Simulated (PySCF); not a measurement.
Isomers C$_{7}$H$_{14}$SSi:

A. SMILES [SiH3]S[C@@H]1CC[C@H]2C[C@@H]1C2
B. SMILES C(#C)[SiH2]SCC(C)(C)C
C. SMILES [SiH3]S[C@@H]1C[C@H]2CCC[C@H]21

Spectrum 1. 13C{1H} NMR (computed): δ 51.5 (CH), 43.3 (CH), 35.9 (CH2), 35.4 (CH2), 34.7 (CH), 34.6 (CH2), 27.0 (CH2).

Spectrum 2. 13C{1H} NMR (computed): δ 105.1 (CH), 84.8 (C), 47.9 (CH2), 32.4 (C), 30.4 (CH3).

Spectrum 3. 13C{1H} NMR (computed): δ 50.4 (CH), 43.9 (CH), 41.3 (CH2), 35.0 (CH), 31.7 (CH2), 31.2 (CH2), 26.4 (CH2).

[PySCF 2.14: PBE0-D3(BJ)/def2-SVP geometry; PBE0/pcSseg-1 with gauge-including orbitals; equivalent nuclei averaged; no solvent; relativity neglected; a single conformation]

Referencing at the same level of theory: 13C (σ = 184.41 ppm) vs TMS. Shifts are as computed. Against solution values, carbons near 30 ppm lie about +2 ppm off and those near 130 ppm about +5 ppm. Of 1313 compounds with measured shifts, 239 miss one by over three times the rms of a fit or turn the order of signals round; such compounds aren't used in these exercises.

Task: Match each spectrum to its structure.

Result: 1–C, 2–B, 3–A.

- Spectrum 1 (C): 7 13C signals; δC 51.5 is an sp3 CH in a ring; δC 35.9 is an sp3 CH2 in a ring.
- Spectrum 2 (B): 5 13C signals; δC 84.8 is an alkyne carbon; δC 32.4 is a quaternary sp3 carbon.
- Spectrum 3 (A): 7 13C signals; δC 43.9 is an sp3 CH in a ring; δC 41.3 is an sp3 CH2 in a ring.

Time and hardware: 3 timed runs behind this (PBE0/pcSseg-1 NMR shielding; inputs of 23 atoms) took 44 to 56 s of wall time each, on one thread of Arm Neoverse V2. The hosts were shared with other jobs, which can slow a run.
